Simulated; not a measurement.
Problem. Ra VII, configuration [Hg] 6p2 (the NIST ground configuration). Calculated with a radial shooting solver on a logarithmic mesh with Libxc functionals: scalar-relativistic Kohn-Sham, LDA (Slater exchange, VWN5 correlation), spin-polarised, spherical densities, finite nucleus; open shells are filled with parallel spins first (spin-orbit coupling, left out, can overturn this in heavy ions); Fermi nuclear charge, rms radius 5.7211 fm. Some entries of the table are withheld. Estimate them.

| orbital | occ. | eigenvalue (hartree) | r(max) (bohr) |
|---|---|---|---|
| 1s up | 1 | -3825.933 | 0.008793 |
| 1s down | 1 | -3825.930 | 0.008793 |
| 2s up | 1 | -705.2607 | 0.05170 |
| 2s down | 1 | -705.2589 | 0.05170 |
| 2p up | 3 | -595.2264 | 0.04365 |
| 2p down | 3 | -595.2240 | 0.04365 |
| 3s up | 1 | -176.7755 | 0.1460 |
| 3s down | 1 | -176.7734 | 0.1460 |
| 3p up | 3 | -145.8478 | 0.1476 |
| 3p down | 3 | -145.8455 | 0.1476 |
| 3d up | 5 | -117.0294 | 0.1204 |
| 3d down | 5 | -117.0273 | 0.1204 |
| 4s up | 1 | -45.16992 | 0.3261 |
| 4s down | 1 | -45.16672 | 0.3261 |
| 4p up | 3 | -35.04140 | 0.3465 |
| 4p down | 3 | -35.03795 | 0.3465 |
| 4d up | 5 | -24.19267 | 0.3503 |
| 4d down | 5 | -24.18893 | 0.3503 |
| 4f up | 7 | -12.45881 | 0.3075 |
| 4f down | 7 | -12.45488 | 0.3075 |
| 5s up | 1 | -11.31126 | 0.6878 |
| 5s down | 1 | -11.30292 | 0.6878 |
| 5p up | 3 | -8.26523 | (1) |
| 5p down | 3 | -8.25558 | (2) |
| 5d up | 5 | -4.92386 | (3) |
| 5d down | 5 | -4.90694 | (4) |
| 6s up | 1 | (5) | 1.477 |
| 6s down | 1 | (6) | 1.469 |
| 6p up | 2 | -2.72930 | 1.718 |
| 6p down | 0 | -2.66060 | 1.711 |

Solution. 
(1) 5p up r(max) (bohr): 0.7639
(2) 5p down r(max) (bohr): 0.7639
(3) 5d up r(max) (bohr): 0.8788
(4) 5d down r(max) (bohr): 0.8781
(5) 6s up eigenvalue (hartree): -3.52788
(6) 6s down eigenvalue (hartree): -3.46742

Time and hardware: the run behind this took 0.3 s (wall time) on one thread (processor not recorded).
